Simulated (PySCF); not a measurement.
One formula, C7H11BO, several structures.

PySCF, CAM-B3LYP/def2-SVPD, density fitting, gas phase; each molecule at its own PBE0-D3(BJ)/def2-SVP geometry, one conformer. Singlet excitations by full TDDFT with frozen cores, triplets by Tamm–Dancoff TDDFT and ionisation energies by ΔSCF, from the lowest of the holes tried. 

Torsions of the conformers computed, which needn't be the lowest (atom-mapped SMILES):
- `[CH3:1][CH2:2][CH2:3][BH:4][c:5]1[cH:6][cH:7][cH:8][o:9]1`: C1–C2–C3–B4 67°, C2–C3–B4–C5 -158°, C3–B4–C5–C6 -176°

The conformers of `C#C[C@H]1CCCB1OC`, `C#CB1CCC[C@H]1OC`, `C#C[C@@H]1BCC[C@H]1OC` and `C#C[C@@H]1BCC[C@@H]1OC` aren't listed.

Reference: `C#C[C@H]1CCCB1OC`, with HOMO energy -8.36 eV, LUMO energy 0.95 eV, lowest singlet excitation 5.95 eV, lowest triplet excitation 5.08 eV, mean polarisability 95.4 au and vertical ionisation energy 9.10 eV.

Changes against it:

```json
{"molecule": "C#C[C@@H]1BCC[C@H]1OC", "Δ electronic energy (kcal/mol)": "+47.2", "Δ HOMO energy (eV)": "-0.22", "Δ LUMO energy (eV)": "-0.87", "Δ lowest singlet excitation (eV)": "-0.66", "Δ lowest triplet excitation (eV)": "-0.15", "Δ mean polarisability (au)": "+1.6", "Δ vertical ionisation energy (eV)": "+0.21"}
{"molecule": "C#C[C@@H]1BCC[C@@H]1OC", "Δ electronic energy (kcal/mol)": "+48.2", "Δ HOMO energy (eV)": "-0.31", "Δ LUMO energy (eV)": "-0.83", "Δ lowest singlet excitation (eV)": "-0.58", "Δ lowest triplet excitation (eV)": "-0.61", "Δ mean polarisability (au)": "+1.0", "Δ vertical ionisation energy (eV)": "+0.24"}
```

Rows whose labels were lost:

```csv
row,Δ electronic energy (kcal/mol),Δ HOMO energy (eV),Δ LUMO energy (eV),Δ lowest singlet excitation (eV),Δ lowest triplet excitation (eV),Δ mean polarisability (au),Δ vertical ionisation energy (eV)
P,-1.0,+0.10,-1.47,-0.91,-1.80,+7.6,-0.14
Q,+34.6,-0.33,-1.41,-1.66,-1.12,+3.4,+0.25
```

**Question.** Which row belongs to which of `C#CB1CCC[C@H]1OC` and `CCCBc1ccco1`?

**Answer.** P = `CCCBc1ccco1` and Q = `C#CB1CCC[C@H]1OC`. P and Q are told apart most clearly by the electronic energy (-1.0 against +34.6 kcal/mol).

**Question.** Which row has the smallest HOMO–LUMO gap and which the largest, and does the HOMO or the LUMO shift more there?

**Answer.** Smallest, counted from the reference: P, -1.57 eV (HOMO +0.10, LUMO -1.47), the larger shift being that of the LUMO. Largest: `C#C[C@@H]1BCC[C@@H]1OC`, -0.52 eV (HOMO -0.31, LUMO -0.83), the larger shift being that of the LUMO. The gap of the reference itself lies above all of them.

Time and hardware: 5 timed runs behind this (TDDFT CAM-B3LYP/def2-SVPD; inputs of 20 atoms) needed 3.8 to 16 min of wall time each (median 9 min), on one thread of Arm Neoverse N1 or Arm Neoverse V1. The hosts were shared, so the times are rough.
